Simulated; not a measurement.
Reaction (redistribution): `CO[Si](F)(F)SC` + `CN[SiH2][SiH2]N` → `CN[Si](F)(F)OC` + `CS[SiH2][SiH2]N`

Program: an electronic-structure code. Geometries: PBE0-D4/def2-TZVP. ΔE: electronic, gas phase. CCSD(T)/CBS is the MP2 limit (def2-TZVPP, def2-QZVPP) plus CCSD(T) − MP2 in def2-TZVPP, frozen cores. DFT in def2-TZVPP. B3LYP here is the variant with VWN-RPA as its local correlation; programs differ in this. Each species was taken in one conformer, which may not be the lowest.

```tsv
level	ΔE (kcal/mol)	difference from CCSD(T)/CBS
r2SCAN-D4	-8.7	0.3
ωB97X-V	-8.3	0.7
ωB97M-V	-8.6	0.4
B2PLYP	-8.4	0.6
r2SCAN	-8.7	0.3
PBE0	-8.7	0.3
B3LYP	-8.2	0.8
HF/def2-TZVPP	-9.2	-0.2
MP2/def2-TZVPP	-8.7	0.3
SCS-MP2/def2-TZVPP	-8.4	0.6
CCSD/def2-TZVPP	-8.8	0.2
CCSD(T)/def2-TZVPP	-8.6	0.4
SCS-MP2/def2-QZVPP	-8.6	0.4
HF/CBS(def2)	-9.2	-0.2
MP2/CBS(def2)	-9.1	-0.1
CCSD/CBS(def2)	-9.2	-0.2
CCSD(T)/CBS	-9.0	0
```

Largest T1 diagnostic among the species: 0.011.

From PBE to PBE0 (25 % exact exchange), in def2-TZVPP and without D4, ΔE moves by −0.9 kcal/mol.

CCSD(T)/CBS has its own doubt, a few kJ/mol and more with outer-core shells, so smaller differences from it don't rank the levels.

Wall times of runs on species here (13 to 15 atoms): PBE0-D4/def2-TZVPP single point (4 runs), 2 to 12 s each; PBE0-D4/def2-TZVP relaxation (4 runs), 48 to 92 s each. They ran on one NVIDIA H100 GPU, with 2 threads of AMD EPYC 7R13. The hosts and some GPUs were shared, and the program was a development build.
